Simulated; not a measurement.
Reactions of `OC(F)OCF`.

Calculated with an electronic-structure code (gas phase, PBE0-D4/def2-TZVP geometries, no zero-point term in ΔE). CCSD(T)/CBS is the MP2 limit (def2-TZVPP, def2-QZVPP) plus CCSD(T) − MP2 in def2-TZVPP, frozen cores. This one scheme is used for every species. Functionals use def2-TZVPP. No spin–orbit coupling; open shells (•) take unrestricted orbitals. For Se outer-core shells are correlated without core-valence functions, which leaves a few kJ/mol of doubt a bond. Scalar relativity is left out up to krypton. One conformer a species, not always the lowest. Close contacts that the SMILES don't draw, and that count in the energies: Al···F 2.00 Å in `FC[S][AlH2]`.

```json
{"reaction": "`OC(F)OCF` + H₂ → `COC(O)F` + H–F", "CCSD/CBS(def2) (kcal/mol)": "-19.1", "ωB97X-V (kcal/mol)": "-15.1", "CCSD(T)/CBS(def2) (kcal/mol)": "-18.5"}
{"reaction": "`OC(F)OCF` + NH₃ → `NC(F)OCF` + H₂O", "CCSD/CBS(def2) (kcal/mol)": "-2.0", "ωB97X-V (kcal/mol)": "-1.0", "CCSD(T)/CBS(def2) (kcal/mol)": "-2.1"}
{"reaction": "`OC(F)OCF` + CH₄ → `CCOC(O)F` + H–F", "CCSD/CBS(def2) (kcal/mol)": "-3.9", "ωB97X-V (kcal/mol)": "-0.8", "CCSD(T)/CBS(def2) (kcal/mol)": "-4.2"}
{"reaction": "`OC(F)OCF` + H–F → `FCOC(F)F` + H₂O", "CCSD/CBS(def2) (kcal/mol)": "1.3", "ωB97X-V (kcal/mol)": "0.7", "CCSD(T)/CBS(def2) (kcal/mol)": "1.6"}
{"reaction": "`OC(F)OCF` + `C[SeH]` → `C[Se]C(O)F` + `OCF`", "CCSD/CBS(def2) (kcal/mol)": "5.1", "ωB97X-V (kcal/mol)": "6.4", "CCSD(T)/CBS(def2) (kcal/mol)": "4.5"}
{"reaction": "`OC(F)OCF` + `[AlH2][SH]` → `FC[S][AlH2]` + `OC(O)F`", "CCSD/CBS(def2) (kcal/mol)": "0.0", "ωB97X-V (kcal/mol)": "0.8", "CCSD(T)/CBS(def2) (kcal/mol)": "-0.8"}
{"reaction": "`OC(F)OCF` → `[CH]F` + `OC(O)F`", "CCSD/CBS(def2) (kcal/mol)": "84.2", "ωB97X-V (kcal/mol)": "87.7", "CCSD(T)/CBS(def2) (kcal/mol)": "84.9"}
{"reaction": "`OC(F)OCF` → `F[CH]OCF`• + `[OH]`•", "CCSD/CBS(def2) (kcal/mol)": "109.9", "ωB97X-V (kcal/mol)": "111.1", "CCSD(T)/CBS(def2) (kcal/mol)": "112.9"}
{"reaction": "`OC(F)OCF` + `S[SiH2]Cl` → `FCS[SiH2]Cl` + `OC(O)F`", "CCSD/CBS(def2) (kcal/mol)": "0.6", "ωB97X-V (kcal/mol)": "1.5", "CCSD(T)/CBS(def2) (kcal/mol)": "0.1"}
{"reaction": "`OC(F)OCF` + H₂O → `OC(O)F` + `OCF`", "CCSD/CBS(def2) (kcal/mol)": "0.8", "ωB97X-V (kcal/mol)": "0.2", "CCSD(T)/CBS(def2) (kcal/mol)": "1.2"}
```

Largest T1 diagnostic: 0.018, for `[CH]F`.

Wall-clock times of runs on species here (2 to 13 atoms): PBE0-D4/def2-TZVPP single point (21 runs), 0.05 to 6.5 s each on 2 to 4 threads, plus one NVIDIA H100 GPU for one of the runs; wB97X-V/def2-TZVPP single point (21 runs), 0.15 to 8.5 s each on 2 to 4 threads, plus one NVIDIA H100 GPU for one of the runs; CCSD(T)/def2-TZVPP single point (21 runs), 0.1 s to 5.2 min each on 2 to 4 threads, plus one NVIDIA H100 GPU for one of the runs; PBE0-D4/def2-TZVP vibrational analysis (18 runs), 0.15 s to 2.1 min each on 2 to 4 threads. They ran on various AMD EPYC, Arm Neoverse and Intel Xeon processors (where recorded). Some hosts and some GPUs were shared, so the times are rough. The program was a development build.
